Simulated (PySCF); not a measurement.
The aim was a calculation of C₂H₂Cl₂, charge +1, doublet, at a GFN2-xTB geometry (a state made from the parent by changing its charge; the spin is typed, not shown lowest) with BHANDHLYP/6-31G (PySCF).

Input for PySCF:
```python
from pyscf import gto, scf, dft

mol = gto.Mole()
mol.atom = '''
    Cl    2.07813873    0.33716838    0.03168933
    C     0.57998433   -0.37188151   -0.00117140
    C    -0.57998433    0.37188151    0.00117140
    Cl   -2.07813873   -0.33716838   -0.03168933
    H     0.54589369   -1.45957907   -0.02495068
    H    -0.54589369    1.45957907    0.02495068
'''
mol.basis = '6-31g'
mol.charge = 1
mol.spin = 1
mol.verbose = 3
mol.build()

mf = dft.UKS(mol)
mf.xc = '50*HF + 0.5*B88, LYP'
mf.kernel()
```

The log (banner, timings and long lists left out):

```
SCF not converged.
SCF energy = -4462.50439032704 after 50 cycles  <S^2> = 0.77810157  2S+1 = 2.0279069
```

Question: Diagnose this run.

Answer: Exact exchange was typed in per cent. The run doesn't converge: `SCF not converged.`. Mend: '0.5*HF + 0.5*B88, LYP'.
```diff
 mf = dft.UKS(mol)
-mf.xc = '50*HF + 0.5*B88, LYP'
+mf.xc = 'bhandhlyp'
 mf.kernel()
```
The mended run converges to -997.26867 Eh.
